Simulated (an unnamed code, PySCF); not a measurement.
Al2(mu-Me)2(F)4 (C₂H₆Al₂F₄), SMILES [F][Al]([CH3])[F].[Al]([CH3])([F])[F] (of the two monomers; the molecule is their bridged dimer), neutral, multiplicity 1.

Geometry: r2SCAN-D4/def2-SVP. The isomer is the one that the SMILES or the coordinates give; other isomers of the formula were not compared.

Vertical ionisation energy (IE) and electron affinity (EA) in eV. Rows of orbital energies are one-electron estimates. Where ΔSCF, EOM or ADC give a negative EA the extra electron is unbound and the value depends on the basis.

```
level                                                                        IE     EA
------------------------------------------------------------------------  -----  -----
−ε(HOMO), −ε(LUMO), M06-2X/def2-TZVP (PySCF)                              10.77  -0.42
ΔSCF, CAM-B3LYP/def2-SVPD (unnamed code), final states of multiplicity 2 and 2  11.83  -0.58
```

Problem. What vertical singlet–triplet gap does ΔSCF give with CAM-B3LYP/def2-SVPD (unnamed code)? (The exact figures need the calculation; the answer reports its results.)

Solution. 8.10 eV (triplet above singlet where positive).
